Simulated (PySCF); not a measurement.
C9H8SSe, SMILES Cc1ccsc1-c1ccc[se]1.

Geometry optimised at PBE-D3(BJ)/def2-SVP. This is a generated structure with no PubChem entry under its InChIKey; it may be hypothetical. Other conformers were not sampled.

Two levels are set side by side: PBE/def2-SVP (PySCF) and M06-2X/def2-SVP (PySCF). Same geometry, gas phase. Differences are taken from unrounded values.

```tsv
quantity	PBE
orbital gap (eV)	2.79
highest occupied level (eV)	-4.84
lowest empty level (eV)	-2.05
dipole moment (D)	0.69
mean polarisability (bohr³)	142.8
```

Question: These are the PBE values. What does M06-2X give? (An estimate is asked for; the answer gives what the named calculation found.)

Answer: 
```csv
quantity,M06-2X,PBE minus M06-2X
orbital gap (eV),6.07,-3.28
highest occupied level (eV),-6.74,1.90
lowest empty level (eV),-0.67,-1.38
dipole moment (D),0.58,0.11
mean polarisability (bohr³),135.7,7.0
```

Without exact exchange PBE keeps part of each electron's self-repulsion, which lifts occupied levels and narrows the gap. PBE's more diffuse valence density responds more strongly to a field. Differences between two approximate levels are no errors against the true value.

Rough cost on one machine, each run with all the roots and properties that it gave: M06-2X against PBE about 3 times.
